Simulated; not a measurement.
Calculation: the program with CAM-B3LYP-D3(BJ)/def2-TZVP. In this run the bonds changed from the drawn structure B=CB=C. No frequencies were computed at this level.

Input:
```yaml
crystal:
  periodic: [false, false, false]
  atoms:
    - { symbol: B, position_ang: [-2.010444, -0.263574, 0.616092] }
    - { symbol: C, position_ang: [-1.001437, 0.072512, -0.526329] }
    - { symbol: B, position_ang: [0.523337, 0.23092, -0.120926] }
    - { symbol: C, position_ang: [2.008449, 0.115335, 0.166456] }
    - { symbol: H, position_ang: [-3.129181, -0.491032, 0.99718] }
    - { symbol: H, position_ang: [-1.401485, 0.175119, -1.514528] }
    - { symbol: H, position_ang: [2.500173, 0.969083, 0.616857] }
    - { symbol: H, position_ang: [2.510588, -0.808362, -0.088676] }
basis:
  gaussian: { orbitals: def2-tzvp }
hamiltonian:
  xc: cam_b3lyp
  dispersion: d3bj
relax:
  max_steps: 150
```

Output:

```
[...]
reference -3487.77300890 eV, -128.1732939796 hartree; 13, 13 occupied and 135, 135 virtual orbitals, 874 factors
relax step   6: F+E_penalty+E_count = -3487.88555600 eV  Δ(F+E_penalty+E_count) = -5.780e-2 eV  max|allowed force component| = 3.978e-1 eV/Å  Δτ_max = 0.1499 Å  (34 SCF iters, accepted)
these checks for a lower state are left out or cut short: starts, cluster_reference, orbital_swaps, neighbouring_geometries, increment
874 factors; their error is unknown
318 factors; integrals over basis functions are off by at most 1.7e-6 eV
mean field evaluation 64: about -3487.8468 eV, gradient 1.8e-5 eV
mean field -3487.84675761 eV, -128.1760041948 hartree, gradient 1.8e-5 eV, S^2 0.000000; 0 other end points of the search recorded, 0 dependent functions left out
reference -3487.84688213 eV, -128.1760087707 hartree; 13, 13 occupied and 135, 135 virtual orbitals, 874 factors
relax step   7: F+E_penalty+E_count = -3487.96014085 eV  Δ(F+E_penalty+E_count) = -7.458e-2 eV  max|allowed force component| = 4.852e-1 eV/Å  Δτ_max = 0.1950 Å  (35 SCF iters, accepted)
these checks for a lower state are left out or cut short: starts, cluster_reference, orbital_swaps, neighbouring_geometries, increment
874 factors; their error is unknown
318 factors; integrals over basis functions are off by at most 1.7e-6 eV
mean field -3487.92298468 eV, -128.1788054880 hartree, gradient 1.6e-5 eV, S^2 0.000000; 0 other end points of the search recorded, 0 dependent functions left out
reference -3487.92310866 eV, -128.1788100442 hartree; 13, 13 occupied and 135, 135 virtual orbitals, 874 factors
relax step   8: F+E_penalty+E_count = -3488.03590292 eV  Δ(F+E_penalty+E_count) = -7.576e-2 eV  max|allowed force component| = 6.294e-1 eV/Å  Δτ_max = 0.1959 Å  (34 SCF iters, accepted)
these checks for a lower state are left out or cut short: starts, cluster_reference, orbital_swaps, neighbouring_geometries, increment
874 factors; their error is unknown
318 factors; integrals over basis functions are off by at most 1.7e-6 eV
mean field -3488.01721797 eV, -128.1822684974 hartree, gradient 1.8e-5 eV, S^2 0.000000; 0 other end points of the search recorded, 0 dependent functions left out
reference -3488.01734188 eV, -128.1822730510 hartree; 13, 13 occupied and 135, 135 virtual orbitals, 874 factors
relax step   9: F+E_penalty+E_count = -3488.12528942 eV  Δ(F+E_penalty+E_count) = -8.939e-2 eV  max|allowed force component| = 9.140e-1 eV/Å  Δτ_max = 0.1999 Å  (33 SCF iters, accepted)
these checks for a lower state are left out or cut short: starts, cluster_reference, orbital_swaps, neighbouring_geometries, increment
874 factors; their error is unknown
318 factors; integrals over basis functions are off by at most 1.6e-6 eV
mean field -3488.13816340 eV, -128.1867131599 hartree, gradient 1.3e-5 eV, S^2 0.000000; 0 other end points of the search recorded, 0 dependent functions left out
reference -3488.13828657 eV, -128.1867176863 hartree; 13, 13 occupied and 135, 135 virtual orbitals, 874 factors
relax step  10: F+E_penalty+E_count = -3488.23951299 eV  Δ(F+E_penalty+E_count) = -1.142e-1 eV  max|allowed force component| = 1.112e0 eV/Å  Δτ_max = 0.1962 Å  (34 SCF iters, accepted)
these checks for a lower state are left out or cut short: starts, cluster_reference, orbital_swaps, neighbouring_geometries, increment
874 factors; their error is unknown
318 factors; integrals over basis functions are off by at most 1.5e-6 eV
mean field -3488.20467992 eV, -128.1891575970 hartree, gradient 2.1e-5 eV, S^2 0.000000; 0 other end points of the search recorded, 0 dependent functions left out
reference -3488.20480219 eV, -128.1891620904 hartree; 13, 13 occupied and 135, 135 virtual orbitals, 874 factors
relax step  11: F+E_penalty+E_count = -3488.30543465 eV  Δ(F+E_penalty+E_count) = -6.592e-2 eV  max|allowed force component| = 1.165e0 eV/Å  Δτ_max = 0.1951 Å  (34 SCF iters, accepted)
these checks for a lower state are left out or cut short: starts, cluster_reference, orbital_swaps, neighbouring_geometries, increment
874 factors; their error is unknown
318 factors; integrals over basis functions are off by at most 1.4e-6 eV
mean field evaluation 96: about -3488.3032 eV, gradient 3.5e-1 eV
mean field -3488.30341893 eV, -128.1927861885 hartree, gradient 1.1e-5 eV, S^2 0.000000; 0 other end points of the search recorded, 0 dependent functions left out
reference -3488.30353905 eV, -128.1927906030 hartree; 13, 13 occupied and 135, 135 virtual orbitals, 874 factors
relax step  12: F+E_penalty+E_count = -3488.40571487 eV  Δ(F+E_penalty+E_count) = -1.003e-1 eV  max|allowed force component| = 5.814e-1 eV/Å  Δτ_max = 0.2000 Å  (40 SCF iters, accepted)
these checks for a lower state are left out or cut short: starts, cluster_reference, orbital_swaps, neighbouring_geometries, increment
874 factors; their error is unknown
318 factors; integrals over basis functions are off by at most 1.4e-6 eV
mean field -3488.38873530 eV, -128.1959215074 hartree, gradient 9.9e-6 eV, S^2 0.000000; 0 other end points of the search recorded, 0 dependent functions left out
reference -3488.38885440 eV, -128.1959258843 hartree; 13, 13 occupied and 135, 135 virtual orbitals, 874 factors
relax step  13: F+E_penalty+E_count = -3488.49212765 eV  Δ(F+E_penalty+E_count) = -8.641e-2 eV  max|allowed force component| = 5.330e-1 eV/Å  Δτ_max = 0.1316 Å  (34 SCF iters, accepted)
these checks for a lower state are left out or cut short: starts, cluster_reference, orbital_swaps, neighbouring_geometries, increment
874 factors; their error is unknown
318 factors; integrals over basis functions are off by at most 1.5e-6 eV
mean field -3488.48745866 eV, -128.1995495242 hartree, gradient 1.1e-5 eV, S^2 0.000000; 0 other end points of the search recorded, 0 dependent functions left out
reference -3488.48757746 eV, -128.1995538898 hartree; 13, 13 occupied and 135, 135 virtual orbitals, 874 factors
relax step  14: F+E_penalty+E_count = -3488.59189639 eV  Δ(F+E_penalty+E_count) = -9.977e-2 eV  max|allowed force component| = 8.511e-1 eV/Å  Δτ_max = 0.1537 Å  (34 SCF iters, accepted)
these checks for a lower state are left out or cut short: starts, cluster_reference, orbital_swaps, neighbouring_geometries, increment
874 factors; their error is unknown
318 factors; integrals over basis functions are off by at most 1.5e-6 eV
mean field -3488.62525424 eV, -128.2046134180 hartree, gradient 2.4e-5 eV, S^2 0.000000; 0 other end points of the search recorded, 0 dependent functions left out
reference -3488.62537231 eV, -128.2046177572 hartree; 13, 13 occupied and 135, 135 virtual orbitals, 874 factors
relax step  15: F+E_penalty+E_count = -3488.72982504 eV  Δ(F+E_penalty+E_count) = -1.379e-1 eV  max|allowed force component| = 9.170e-1 eV/Å  Δτ_max = 0.1250 Å  (32 SCF iters, accepted)
these checks for a lower state are left out or cut short: starts, cluster_reference, orbital_swaps, neighbouring_geometries, increment
874 factors; their error is unknown
318 factors; integrals over basis functions are off by at most 1.0e-6 eV
mean field evaluation 128: about -3488.8795 eV, gradient 1.1e-5 eV
mean field -3488.87952696 eV, -128.2139577685 hartree, gradient 1.1e-5 eV, S^2 0.000000; 0 other end points of the search recorded, 0 dependent functions left out
reference -3488.87964385 eV, -128.2139620640 hartree; 13, 13 occupied and 135, 135 virtual orbitals, 874 factors
relax step  16: F+E_penalty+E_count = -3488.97891163 eV  Δ(F+E_penalty+E_count) = -2.491e-1 eV  max|allowed force component| = 7.297e-1 eV/Å  Δτ_max = 0.1942 Å  (38 SCF iters, accepted)
these checks for a lower state are left out or cut short: starts, cluster_reference, orbital_swaps, neighbouring_geometries, increment
874 factors; their error is unknown
318 factors; integrals over basis functions are off by at most 7.5e-7 eV
mean field -3488.75832278 eV, -128.2095035969 hartree, gradient 9.0e-6 eV, S^2 0.000000; 0 other end points of the search recorded, 0 dependent functions left out
reference -3488.75843954 eV, -128.2095078878 hartree; 13, 13 occupied and 135, 135 virtual orbitals, 874 factors
relax step  17: F+E_penalty+E_count = -3488.85802623 eV  Δ(F+E_penalty+E_count) = +1.209e-1 eV  max|allowed force component| = 2.296e0 eV/Å  Δτ_max = 0.1910 Å  (39 SCF iters, rejected (line search))
these checks for a lower state are left out or cut short: starts, cluster_reference, orbital_swaps, neighbouring_geometries, increment
874 factors; their error is unknown
318 factors; integrals over basis functions are off by at most 9.3e-7 eV
mean field -3488.96775457 eV, -128.2172000732 hartree, gradient 1.2e-5 eV, S^2 0.000000; 0 other end points of the search recorded, 0 dependent functions left out
reference -3488.96787189 eV, -128.2172043846 hartree; 13, 13 occupied and 135, 135 virtual orbitals, 874 factors
relax step  18: F+E_penalty+E_count = -3489.06711737 eV  Δ(F+E_penalty+E_count) = -8.821e-2 eV  max|allowed force component| = 7.825e-1 eV/Å  Δτ_max = 0.0937 Å  (33 SCF iters, accepted)
these checks for a lower state are left out or cut short: starts, cluster_reference, orbital_swaps, neighbouring_geometries, increment
874 factors; their error is unknown
318 factors; integrals over basis functions are off by at most 8.3e-7 eV
mean field -3488.99770460 eV, -128.2183007164 hartree, gradient 1.4e-5 eV, S^2 0.000000; 0 other end points of the search recorded, 0 dependent functions left out
reference -3488.99782167 eV, -128.2183050186 hartree; 13, 13 occupied and 135, 135 virtual orbitals, 874 factors
relax step  19: F+E_penalty+E_count = -3489.09698186 eV  Δ(F+E_penalty+E_count) = -2.986e-2 eV  max|allowed force component| = 4.545e-1 eV/Å  Δτ_max = 0.1000 Å  (33 SCF iters, accepted)
these checks for a lower state are left out or cut short: starts, cluster_reference, orbital_swaps, neighbouring_geometries, increment
874 factors; their error is unknown
318 factors; integrals over basis functions are off by at most 8.2e-7 eV
mean field -3489.00093684 eV, -128.2184194992 hartree, gradient 9.3e-6 eV, S^2 0.000000; 0 other end points of the search recorded, 0 dependent functions left out
reference -3489.00105393 eV, -128.2184238021 hartree; 13, 13 occupied and 135, 135 virtual orbitals, 874 factors
relax step  20: F+E_penalty+E_count = -3489.10019244 eV  Δ(F+E_penalty+E_count) = -3.211e-3 eV  max|allowed force component| = 3.445e-1 eV/Å  Δτ_max = 0.0278 Å  (34 SCF iters, accepted)
these checks for a lower state are left out or cut short: starts, cluster_reference, orbital_swaps, neighbouring_geometries, increment
874 factors; their error is unknown
318 factors; integrals over basis functions are off by at most 8.2e-7 eV
mean field evaluation 160: about -3489.0155 eV, gradient 2.5e-3 eV
mean field -3489.00312639 eV, -128.2184999636 hartree, gradient 9.3e-6 eV, S^2 0.000000; 0 other end points of the search recorded, 0 dependent functions left out
reference -3489.00324323 eV, -128.2185042574 hartree; 13, 13 occupied and 135, 135 virtual orbitals, 874 factors
relax step  21: F+E_penalty+E_count = -3489.10242092 eV  Δ(F+E_penalty+E_count) = -2.228e-3 eV  max|allowed force component| = 7.284e-2 eV/Å  Δτ_max = 0.0147 Å  (35 SCF iters, accepted)
these checks for a lower state are left out or cut short: starts, cluster_reference, orbital_swaps, neighbouring_geometries, increment
874 factors; their error is unknown
318 factors; integrals over basis functions are off by at most 8.2e-7 eV
mean field -3489.00379218 eV, -128.2185244310 hartree, gradient 9.2e-6 eV, S^2 0.000000; 0 other end points of the search recorded, 0 dependent functions left out
reference -3489.00390916 eV, -128.2185287297 hartree; 13, 13 occupied and 135, 135 virtual orbitals, 874 factors
relax step  22: F+E_penalty+E_count = -3489.10308433 eV  Δ(F+E_penalty+E_count) = -6.634e-4 eV  max|allowed force component| = 1.870e-2 eV/Å  Δτ_max = 0.0100 Å  (35 SCF iters, accepted)
these checks for a lower state are left out or cut short: starts, cluster_reference, orbital_swaps, neighbouring_geometries, increment
874 factors; their error is unknown
318 factors; integrals over basis functions are off by at most 8.2e-7 eV
mean field -3489.00379916 eV, -128.2185246872 hartree, gradient 9.2e-6 eV, S^2 0.000000; 0 other end points of the search recorded, 0 dependent functions left out
reference -3489.00391613 eV, -128.2185289860 hartree; 13, 13 occupied and 135, 135 virtual orbitals, 874 factors
relax step  23: F+E_penalty+E_count = -3489.10309201 eV  Δ(F+E_penalty+E_count) = -7.674e-6 eV  max|allowed force component| = 9.681e-3 eV/Å  Δτ_max = 0.0017 Å  (36 SCF iters, accepted)
874 factors; their error is unknown
318 factors; integrals over basis functions are off by at most 8.2e-7 eV
mean field evaluation 192: about -3489.0160 eV, gradient 1.8e-1 eV
mean field -3489.00379916 eV, -128.2185246872 hartree, gradient 9.2e-6 eV, S^2 0.000000; 1 other end points of the search recorded, 0 dependent functions left out
reference -3489.00391613 eV, -128.2185289860 hartree; 13, 13 occupied and 135, 135 virtual orbitals, 874 factors
Total energy: -3489.10320898 eV, -128.2221779310 hartree
Atom 0 at    -0.597470    -0.137888     0.365796 Å, force     0.001240     0.003711    -0.001696 eV/Å
Atom 1 at    -0.938756     0.219210    -1.043532 Å, force    -0.004338     0.007273     0.000503 eV/Å
Atom 2 at     0.434493     0.273200    -0.868621 Å, force     0.002189    -0.009681    -0.001313 eV/Å
Atom 3 at     1.095540    -0.028197     0.412921 Å, force     0.000356     0.003993     0.002395 eV/Å
Atom 4 at    -1.255676    -0.436983     1.299710 Å, force     0.000529    -0.002679    -0.000678 eV/Å
Atom 5 at    -1.824148     0.317153    -1.635723 Å, force     0.002456    -0.002611     0.002003 eV/Å
Atom 6 at     1.480252     0.765639     1.044034 Å, force    -0.001736    -0.000962     0.001224 eV/Å
Atom 7 at     1.605764    -0.972132     0.571542 Å, force    -0.000697     0.000956    -0.002438 eV/Å
Dipole moment:     0.087325    -0.006154     0.048169 e Å
```

Cost: very roughly 2.1 core-minutes.
